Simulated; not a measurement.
Ligand exchange: C3H7N + SiH3(GeH3) → C3H9NSi + GeH4

Species: C3H7N (allylamine) `C=CCN`, singlet; SiH3(GeH3), singlet; C3H9NSi `C=CCN[SiH3]`, singlet; GeH4 (germane) `[GeH4]`, singlet. The partners trade H for SiH3: N–H and Ge–SiH3 bonds give way to N–SiH3 and Ge–H.

Shapes, held fixed at every level: PBE0-D4/def2-TZVP. Flexible molecules stand in one conformer, not always the lowest. Programs: an electronic-structure code. The zero-point and thermal change to 298 K, harmonic and unscaled (PBE0-D4/def2-TZVP), is -7.5 kJ/mol.

```
               level                    kind  ΔH(298 K) (kJ/mol)  less CCSD(T)/def2-TZVPP
       HF/def2-TZVPP            Hartree–Fock               -52.4                    -10.8
   PBE-D4/def2-TZVPP                     GGA               -29.7                    +11.9
r2SCAN-D4/def2-TZVPP                meta-GGA               -38.9                     +2.7
 B3LYP-D4/def2-TZVPP           global hybrid               -43.7                     -2.1
 BHLYP-D4/def2-TZVPP           global hybrid               -48.0                     -6.4
  wB97X-V/def2-TZVPP  range-separated hybrid               -42.4                     -0.8
        MP2/def2-SVP     perturbation theory               -50.0                     -8.4
  CCSD(T)/def2-TZVPP   coupled cluster or CI               -41.6                      0.0
```

The highest level, CCSD(T)/def2-TZVPP, gives ΔH(298 K) = -41.6 kJ/mol; the levels span -52.4 to -29.7. The column of differences is taken from that level and isn't an error. No measured value is set beside it here. Relativity is left out for Ge unless named. Correlated rows may include outer-core shells of Ge, which these sets cover unevenly.

Cost: 32 timed runs behind this (inputs of 5 to 14 atoms) took 0.55 s to 5.4 min of wall time each (median 2.9 s), on 2 to 4 threads (processor not recorded). For example: PBE-D4/def2-TZVPP single point (4 runs), 0.8 to 3.4 s each; CCSD(T)/def2-SVP single point (4 runs), 0.55 to 9.5 s each; wB97X-V/def2-TZVPP single point (4 runs), 1.9 to 11 s each; PBE0-D4/def2-TZVP vibrational analysis (4 runs), 17 s to 4.2 min each. Each time covers all that its run computed. The program was a development build.
